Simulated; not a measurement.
Born–Oppenheimer molecular dynamics of ClGaH$_{6}$Si (9 atoms, charge 0, multiplicity 1). It starts at the highest image of a converged band, a first-order saddle point between two minima.

Method: RKS r2SCAN/def2-SVP.

| Property | Result |
| --- | --- |
| ensemble | NVE (velocity Verlet) |
| time step | 0.5 fs |
| steps asked | 200 |
| starting velocities drawn for | 300 K |
| seed | 10811 |

Frames 5 fs apart, positions in Å, forces in eV/Å.

Velocities at 5.0 fs (Å/ps):

```
Ga 2.41 1.34 -0.33
Cl -2.75 -1.20 -1.04
H -7.06 8.32 -16.55
H 2.40 -7.37 0.68
H -3.44 3.59 -9.17
Si -1.85 -2.90 3.28
H -3.50 5.48 -4.32
H -8.31 20.68 -18.26
H 1.92 -0.42 15.82
```

```xyz
9
Properties=species:S:1:pos:R:3:forces:R:3 time_fs=5.0 energy_less_start_eV=0.104 T=186
Ga -1.104 -0.313 -0.685 -1.08 0.14 0.29
Cl 0.321 0.837 -2.372 0.11 0.13 -0.02
H -1.145 -1.797 -1.205 0.00 0.25 0.10
H -2.368 0.702 -0.406 0.88 -0.65 -0.20
H 0.525 0.555 -0.920 0.16 0.02 -0.11
Si 0.709 0.022 1.048 0.15 -0.73 -0.84
H 1.966 -0.801 0.858 -0.29 0.25 0.09
H 1.012 1.415 1.322 0.28 0.74 0.29
H -0.091 -0.548 2.144 -0.21 -0.16 0.41
9
Properties=species:S:1:pos:R:3:forces:R:3 time_fs=10.0 energy_less_start_eV=0.094 T=196
Ga -1.093 -0.306 -0.686 -0.11 -0.73 0.41
Cl 0.308 0.831 -2.377 0.22 0.29 -0.23
H -1.179 -1.736 -1.278 0.05 -0.11 -0.01
H -2.280 0.613 -0.421 -0.34 0.40 0.04
H 0.532 0.578 -0.980 0.26 0.06 -0.09
Si 0.699 0.007 1.062 -0.74 0.98 -0.01
H 1.938 -0.757 0.847 0.37 -0.14 0.06
H 0.988 1.525 1.255 -0.03 -0.98 0.10
H -0.085 -0.553 2.245 0.32 0.23 -0.29
9
Properties=species:S:1:pos:R:3:forces:R:3 time_fs=15.0 energy_less_start_eV=0.053 T=242
Ga -1.083 -0.302 -0.686 0.10 -0.99 0.64
Cl 0.296 0.828 -2.384 0.32 0.44 -0.57
H -1.202 -1.694 -1.351 0.05 -0.18 -0.03
H -2.258 0.608 -0.430 -0.60 0.62 0.07
H 0.600 0.614 -1.059 0.25 0.05 0.03
Si 0.684 -0.002 1.075 -0.34 -0.01 -0.42
H 1.971 -0.732 0.853 -0.02 0.02 0.10
H 0.967 1.461 1.220 0.12 0.00 0.20
H -0.019 -0.515 2.299 0.12 0.06 -0.03
9
Properties=species:S:1:pos:R:3:forces:R:3 time_fs=20.0 energy_less_start_eV=0.070 T=224
Ga -1.073 -0.301 -0.683 -1.23 -0.18 0.88
Cl 0.286 0.827 -2.395 0.42 0.47 -0.55
H -1.214 -1.684 -1.426 0.01 0.18 0.16
H -2.344 0.718 -0.429 0.81 -0.58 -0.23
H 0.726 0.663 -1.137 0.17 0.09 -0.11
Si 0.666 -0.010 1.084 0.16 -0.74 -0.72
H 2.003 -0.707 0.881 -0.36 0.09 0.04
H 0.976 1.404 1.231 0.21 0.86 0.15
H 0.072 -0.466 2.351 -0.19 -0.19 0.37
9
Properties=species:S:1:pos:R:3:forces:R:3 time_fs=25.0 energy_less_start_eV=-0.010 T=311
Ga -1.067 -0.300 -0.678 -0.74 -0.27 0.86
Cl 0.279 0.830 -2.409 0.53 0.43 -0.38
H -1.223 -1.644 -1.466 0.00 0.01 0.12
H -2.275 0.723 -0.474 0.32 -0.25 -0.12
H 0.893 0.733 -1.244 0.11 0.16 -0.29
Si 0.649 -0.023 1.089 -0.25 0.93 0.60
H 1.971 -0.669 0.917 0.25 -0.27 -0.14
H 1.020 1.487 1.271 -0.27 -0.82 -0.18
H 0.132 -0.449 2.460 0.07 0.07 -0.47
9
Properties=species:S:1:pos:R:3:forces:R:3 time_fs=30.0 energy_less_start_eV=-0.081 T=390
Ga -1.064 -0.301 -0.669 0.64 -1.01 0.77
Cl 0.276 0.835 -2.426 0.49 0.37 -0.36
H -1.232 -1.605 -1.480 -0.01 -0.29 -0.02
H -2.159 0.693 -0.546 -1.05 0.90 0.07
H 1.091 0.839 -1.413 0.15 0.15 -0.22
Si 0.630 -0.030 1.097 0.14 0.18 0.29
H 1.975 -0.683 0.924 -0.08 -0.11 -0.17
H 1.013 1.429 1.275 -0.14 -0.11 -0.19
H 0.196 -0.425 2.483 -0.13 -0.07 -0.18
9
Properties=species:S:1:pos:R:3:forces:R:3 time_fs=35.0 energy_less_start_eV=-0.188 T=508
Ga -1.059 -0.305 -0.658 -0.60 0.07 0.59
Cl 0.277 0.844 -2.446 0.86 0.35 0.00
H -1.244 -1.622 -1.491 -0.02 0.03 0.13
H -2.217 0.809 -0.609 0.30 -0.42 -0.03
H 1.308 0.978 -1.644 -0.36 0.01 -0.43
Si 0.613 -0.036 1.107 0.37 -0.91 -0.49
H 1.962 -0.724 0.891 -0.41 0.09 -0.12
H 0.978 1.364 1.239 0.18 1.01 -0.05
H 0.229 -0.421 2.474 -0.32 -0.24 0.40
9
Properties=species:S:1:pos:R:3:forces:R:3 time_fs=40.0 energy_less_start_eV=-0.210 T=533
Ga -1.055 -0.309 -0.645 -0.92 0.38 0.44
Cl 0.282 0.854 -2.465 0.57 0.32 -0.33
H -1.261 -1.637 -1.476 0.03 0.16 0.14
H -2.233 0.854 -0.674 0.65 -0.76 0.01
H 1.454 1.121 -1.962 -0.28 -0.09 -0.03
Si 0.598 -0.047 1.115 -0.11 0.78 0.30
H 1.875 -0.752 0.830 0.23 -0.13 -0.09
H 0.968 1.462 1.187 -0.17 -0.76 -0.02
H 0.197 -0.461 2.523 0.00 0.11 -0.41
9
Properties=species:S:1:pos:R:3:forces:R:3 time_fs=45.0 energy_less_start_eV=-0.204 T=526
Ga -1.055 -0.312 -0.630 0.31 -0.58 0.65
Cl 0.292 0.867 -2.487 0.50 0.37 -0.54
H -1.270 -1.625 -1.434 0.08 -0.19 -0.10
H -2.128 0.753 -0.740 -0.63 0.60 -0.06
H 1.527 1.242 -2.293 -0.35 -0.21 0.17
Si 0.582 -0.054 1.124 -0.09 0.27 -0.29
H 1.824 -0.803 0.752 0.11 0.02 0.12
H 0.929 1.430 1.133 0.02 -0.37 0.16
H 0.159 -0.484 2.501 0.05 0.08 -0.12
9
Properties=species:S:1:pos:R:3:forces:R:3 time_fs=50.0 energy_less_start_eV=-0.110 T=422
Ga -1.053 -0.317 -0.613 -0.07 -0.47 0.45
Cl 0.305 0.882 -2.513 0.17 0.33 -0.65
H -1.262 -1.647 -1.408 0.10 -0.09 -0.06
H -2.136 0.760 -0.820 -0.32 0.35 -0.04
H 1.526 1.315 -2.584 -0.08 -0.18 0.28
Si 0.566 -0.059 1.130 0.11 -1.12 -1.02
H 1.797 -0.847 0.701 -0.22 0.23 0.30
H 0.903 1.343 1.117 0.40 1.07 0.23
H 0.128 -0.491 2.461 -0.08 -0.12 0.51
9
Properties=species:S:1:pos:R:3:forces:R:3 time_fs=55.0 energy_less_start_eV=-0.045 T=351
Ga -1.053 -0.323 -0.595 -1.23 0.29 -0.23
Cl 0.319 0.899 -2.543 -0.03 0.29 -0.59
H -1.232 -1.686 -1.393 0.08 0.22 0.11
H -2.211 0.837 -0.905 0.76 -0.75 0.24
H 1.504 1.344 -2.810 0.09 -0.15 0.27
Si 0.551 -0.070 1.130 -0.10 0.80 0.23
H 1.739 -0.850 0.713 0.34 -0.15 0.11
H 0.947 1.422 1.152 -0.10 -0.70 0.17
H 0.089 -0.514 2.505 0.18 0.14 -0.32
9
Properties=species:S:1:pos:R:3:forces:R:3 time_fs=60.0 energy_less_start_eV=-0.117 T=429
Ga -1.056 -0.328 -0.577 -0.61 -0.09 -0.25
Cl 0.333 0.919 -2.577 0.02 0.32 -0.52
H -1.183 -1.684 -1.358 0.03 -0.03 0.02
H -2.138 0.769 -0.940 0.12 -0.11 0.12
H 1.496 1.334 -2.970 0.01 -0.19 0.27
Si 0.535 -0.076 1.130 0.41 0.57 0.37
H 1.742 -0.875 0.756 0.10 -0.04 0.09
H 0.980 1.382 1.228 -0.12 -0.46 0.04
H 0.082 -0.512 2.498 0.04 0.02 -0.14
```

Of the whole run (100 fs, mean temperature of the second half 440 K): The conserved energy stayed within 0.12 meV per atom of its start (net change 0.058 meV per atom), so the integration is sound. The system heated up, since it started high on the potential surface and ran downhill. A run of 0.1 ps of so small a system gives no equilibrium averages. The orbitals stay closed-shell, which can raise the energy where a bond breaks towards radicals; this wasn't checked here.

Run time: 11 min on 2 threads of Arm Neoverse V2, with other jobs on the host, peak memory 0.18 GiB.
